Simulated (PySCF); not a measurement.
Isomers of C5H4F4O, one GFN2-xTB conformer each. Single-point energies are computed at PBE0/pcSseg-1 (PySCF, gas phase, no added dispersion term), electronic only.

```
                            SMILES  GFN2-xTB relative energy (kJ/mol)
      O=C(F)[C@@H]1C[C@H]1C(F)(F)F                                0.0
               FC1=C(C(F)(F)F)COC1                               30.3
F[C@@H]1C[C@]2(F)O[C@]2(F)[C@@H]1F                               53.4
             O=C(F)C1(C(F)(F)F)CC1                               12.1
              C=C(O/C=C\F)C(F)(F)F                              128.8
            FC(F)(F)[C@]1(F)C=COC1                               11.8
            FC1=COC[C@@H]1C(F)(F)F                                8.6
            C/C=C(/C(=O)F)C(F)(F)F                               29.0
```

Conformers: `[O:1]=[C:2]([F:3])[C@@H:4]1[CH2:5][C@H:6]1[C:7]([F:8])([F:9])[F:10]` with O1–C2–C4–C5 37°; `[F:1][C@@H:2]1[CH2:3][C@:4]2([F:5])[O:6][C@:7]2([F:8])[C@@H:9]1[F:10]` with F1–C2–C3–C4 -95°, C2–C3–C4–F5 -162°, C3–C4–O6–C7 -99°, C4–O6–C7–F8 -114°; `[O:1]=[C:2]([F:3])[C:4]1([C:5]([F:6])([F:7])[F:8])[CH2:9][CH2:10]1` with O1–C2–C4–C5 180°; `[CH2:1]=[C:2]([O:3]/[CH:4]=[CH:5]\[F:6])[C:7]([F:8])([F:9])[F:10]` with C1–C2–O3–C4 32°, C2–O3–C4–C5 29°; `[CH3:1]/[CH:2]=[C:3](/[C:4](=[O:5])[F:6])[C:7]([F:8])([F:9])[F:10]` with C2–C3–C4–O5 180°.

Question: What does PBE0/pcSseg-1 give for the same structures?

Answer: 
| SMILES | PBE0/pcSseg-1 E (Eh) | PBE0/pcSseg-1 (kJ/mol) | GFN2-xTB (kJ/mol) | point group |
| --- | --- | --- | --- | --- |
| O=C(F)[C@@H]1C[C@H]1C(F)(F)F | -666.80653 | 0.0 | 0.0 | C1 |
| O=C(F)C1(C(F)(F)F)CC1 | -666.80155 | 13.1 | 12.1 | Cs |
| C/C=C(/C(=O)F)C(F)(F)F | -666.80040 | 16.1 | 29.0 | – |
| FC(F)(F)[C@]1(F)C=COC1 | -666.77748 | 76.3 | 11.8 | C1 |
| FC1=COC[C@@H]1C(F)(F)F | -666.76678 | 104.4 | 8.6 | C1 |
| FC1=C(C(F)(F)F)COC1 | -666.76434 | 110.8 | 30.3 | Cs |
| F[C@@H]1C[C@]2(F)O[C@]2(F)[C@@H]1F | -666.74303 | 166.7 | 53.4 | C1 |
| C=C(O/C=C\F)C(F)(F)F | -666.72890 | 203.8 | 128.8 | C1 |

Both levels put the same isomer lowest; measured from each level's own lowest isomer, the values differ by up to 113.3 kJ/mol (F[C@@H]1C[C@]2(F)O[C@]2(F)[C@@H]1F: 53.4 against 166.7). As drawn, the lowest has a three-membered ring and a C=O bond, which the highest lacks; the highest has a C=C bond outside aromatic rings, which the lowest lacks. Neighbours about 10 kJ/mol apart or less (O=C(F)C1(C(F)(F)F)CC1 and C/C=C(/C(=O)F)C(F)(F)F; FC1=COC[C@@H]1C(F)(F)F and FC1=C(C(F)(F)F)COC1) can change places with a better method, another conformer or zero-point energy.

Question: Which frontier levels, dipoles and rotational constants go with these structures?

Answer: 
```csv
SMILES,"HOMO (eV, PBE0/pcSseg-1)",LUMO (eV),dipole (D),"A, B, C (MHz)"
O=C(F)[C@@H]1C[C@H]1C(F)(F)F,-9.44,-0.97,1.95,"2728, 708.9, 686.3"
O=C(F)C1(C(F)(F)F)CC1,-9.52,-0.96,3.05,"1914, 1303, 963.7"
C/C=C(/C(=O)F)C(F)(F)F,-9.07,-2.42,4.80,"1643, 1267, 821.5"
FC(F)(F)[C@]1(F)C=COC1,-7.39,-0.29,1.97,"2254, 1108, 1065"
FC1=COC[C@@H]1C(F)(F)F,-6.70,0.26,2.14,"1997, 1212, 905.2"
FC1=C(C(F)(F)F)COC1,-7.59,-0.59,1.80,"2087, 1073, 816.1"
F[C@@H]1C[C@]2(F)O[C@]2(F)[C@@H]1F,-8.48,0.76,4.05,"1970, 1338, 940.8"
C=C(O/C=C\F)C(F)(F)F,-7.23,-0.60,3.37,"2524, 832.8, 770.3"
```

Question: As an exercise, what shares would exp(−E/RT) give at 298.15 K from these electronic energies alone (no entropy, no degeneracies)?

Answer: RT = 2.479 kJ/mol: O=C(F)[C@@H]1C[C@H]1C(F)(F)F 99.3 %, O=C(F)C1(C(F)(F)F)CC1 0.5 %, C/C=C(/C(=O)F)C(F)(F)F 0.1 %, FC(F)(F)[C@]1(F)C=COC1 under 0.1 %, FC1=COC[C@@H]1C(F)(F)F under 0.1 %, FC1=C(C(F)(F)F)COC1 under 0.1 %, F[C@@H]1C[C@]2(F)O[C@]2(F)[C@@H]1F under 0.1 %, C=C(O/C=C\F)C(F)(F)F under 0.1 %.

Time and hardware: 8 timed runs behind this (PBE0/pcSseg-1 NMR shielding; inputs of 14 atoms) needed 22 to 76 s of wall time each (median 32 s), on one thread of various Arm Neoverse and Intel Xeon processors (where recorded). Some hosts were shared with other jobs.
